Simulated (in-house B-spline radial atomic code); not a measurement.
# Fr⁵⁺: [Kr] (4d3/2)4 (4d5/2)5 4f14 5s2 5p6 5d10 (5f5/2)1 6s2 (6p3/2)2 (an excited or competing configuration)

Level of theory: Dirac-Hartree-Fock, average of the jj configuration, Fermi nucleus of rms radius 5.6951 fm; calculated with a radial B-spline atomic code at the basis-set limit.

Effective charges: Z_r = [3n² - l(l+1)]/(2<r>) from the radius, Z_e = n√(-2ε) from the energy, and Slater's rules. Values are occupation-weighted means over j. An effective charge above Z reflects the relativistic contraction of the inner shells.

```
shell  electrons   ε (eV)  <r> (bohr)     Z_r    Z_e  Slater
   1s          2  -101930      0.0148  101.34  86.55   86.70
   2s          2   -18876     0.06145   97.64  74.49   82.85
   2p          6   -16199     0.05652   88.47  69.01   82.85
   3s          2  -4795.8      0.1596   84.59  56.32   75.75
   3p          6  -4018.3       0.162   77.17  51.56   75.75
   3d         10  -3181.8      0.1485   70.69  45.88   65.85
   4s          2  -1259.6      0.3489   68.79  38.49   59.25
   4p          6  -996.06       0.371   62.00  34.22   59.25
   4d          9   -683.8      0.3889   54.00  28.36   48.20
   4f         14  -350.54      0.3918   45.94  20.30   37.45
   5s          2  -315.58      0.7468   50.22  24.08   30.20
   5p          6  -232.65      0.8335   43.79  20.68   30.20
   5d         10  -129.55      0.9944   34.69  15.43   16.85
   6s          2  -85.712       1.645   32.84  15.06   10.80
   6p          2  -63.293       1.973   26.86  12.94   10.80
   5f          1  -46.486       1.599   19.70   9.24   10.00
```

The least bound orbital is 5f5/2 at -46.49 eV, while the most diffuse is 6p3/2 (<r> = 1.973 bohr against 1.599 bohr): energy order and size order differ. The part-filled 4d shell lies below the filled 6s shell in orbital energy.

For the 1s electron the small component carries 11.2 % of the norm, the zero-frequency Breit interaction raises the level by 420.7 eV, self-energy by 280.1 eV, and vacuum polarisation lowers it by 64.53 eV.

The calculation behind this took 2.5 s of wall time on one thread (processor not recorded).
